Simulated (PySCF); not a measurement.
Isomers of C7H8F2, from PBE0-D3(BJ)/def2-SVP geometry optimisation, gas phase in PySCF 2.14.0. One conformer each, no zero-point energy, no frequencies.

Problem. Which isomer lies lower at this level?
A. `[CH3:1][C@@H:2]1[CH:3]=[CH:4][C:5]([CH:6]([F:7])[F:8])=[CH:9]1` with C4–C5–C6–F7 171°: A = 3610, B = 998.9, C = 823.0 MHz, dipole 2.54 D
B. `[F:1][CH:2]([F:3])[C@:4]12[CH2:5][C@@H:6]3[C@H:7]([CH2:8]1)[C@H:9]23` with F1–C2–C4–C5 -54°: A = 3179, B = 1433, C = 1214 MHz, dipole 1.82 D

Solution. A. That is `C[C@@H]1C=CC(C(F)F)=C1`, 28.4 kcal/mol below the other.

```csv
SMILES,mapped SMILES,E (Eh),relative (kcal/mol),relative (kJ/mol),dipole (D)
C[C@@H]1C=CC(C(F)F)=C1,[CH3:1][C@@H:2]1[CH:3]=[CH:4][C:5]([CH:6]([F:7])[F:8])=[CH:9]1,-470.36533,0.0,0.0,2.54
FC(F)[C@]12C[C@@H]3[C@H](C1)[C@@H]32,[F:1][CH:2]([F:3])[C@:4]12[CH2:5][C@@H:6]3[C@H:7]([CH2:8]1)[C@H:9]23,-470.32010,28.4,118.8,1.82
```

As drawn, the lower has a C=C bond outside aromatic rings, which the higher lacks; the higher has a three-membered ring, a four-membered ring and a quaternary carbon, which the lower lacks.

Cost: of two timed runs behind this (PBE0-D3(BJ)/def2-SVP geometry optimisation; inputs of 17 atoms), the shorter took 2 min of wall time and the longer 4.9 min, on one thread (processor not recorded).
